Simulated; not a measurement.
# Calibrating MP2/def2-TZVPP on molecular compounds of N

The vertical ionisation energy (cation less neutral) in eV of 7 molecular compounds of N: x at MP2/def2-TZVPP, y at CCSD(T)/def2-TZVPP. Shapes, held fixed at every level: PBE0-D4/def2-TZVP. Flexible molecules stand in one conformer, not always the lowest. Programs: an electronic-structure code.

| molecule | x (eV) | y (eV) |
| --- | --- | --- |
| C2H7Cl2NSi2 (SMILES C=CN([SiH2]Cl)[SiH2]Cl) | 9.14 | 8.96 |
| C2H8BNSi (SMILES BN([SiH3])C=C) | 9.31 | 9.20 |
| C2H10ClGeNSi (SMILES CC[N]([GeH3])[SiH2]Cl) | 9.46 | 9.14 |
| C6H16BN (SMILES BN(CC)C(C)(C)C) | 9.51 | 9.21 |
| C2H7N (ethanamine) | 9.65 | 9.47 |
| C3H14BNSi2 (SMILES BN([SiH2]C)[SiH](C)C) | 10.52 | ? |
| CH10BNSi2 (SMILES BN([SiH3])[SiH2]C) | 10.86 | 10.42 |

Fit y = c + s·x to the known rows and predict y for C3H14BNSi2.


1. Means of the 6 rows: x = 9.6550, y = 9.400.
2. Σ(Δx)² = 1.8953, Σ(Δx·Δy) = 1.6026, so the slope is 1.6026/1.8953 = 0.84557.
3. Intercept: 9.400 − (0.84557) × 9.6550 = 1.236. The largest residual of the fit is 0.095.
4. C3H14BNSi2: 1.236 + 0.84557 × 10.52 = 10.13 eV.

CCSD(T)/def2-TZVPP gives 10.02 eV, so the prediction is off by +0.11 eV, about the largest residual. Uncorrected, MP2/def2-TZVPP misses it by +0.50 eV, and the other rows by 0.25 on average. The line removes about 80 % of this miss. CH10BNSi2 lies far out in x and weighs most in the slope. Left out in turn, the other rows are missed by 0.07 eV on average, so much of the error is systematic among these molecules. Cations run unrestricted. Relativity is left out for Ge. Outer-core shells of Ge are correlated, in sets that cover them unevenly.

Timing: 7 timed runs behind this (CCSD(T)/def2-TZVPP single point; inputs of 10 to 24 atoms) needed 5.5 to 43 s of wall time each (median 18 s), on 2 to 4 threads of AMD EPYC 7R13 (where recorded), plus one NVIDIA H100 GPU for 6 of the runs. Launch command of the longest: `dft run in.yaml --threads 4 --pin off --events-out ev --progress --plain --max-ram 66560MiB --backend cuda --devices 0, --max-vram 37GiB`. Some hosts and some GPUs were shared with other jobs. The program was a development build.
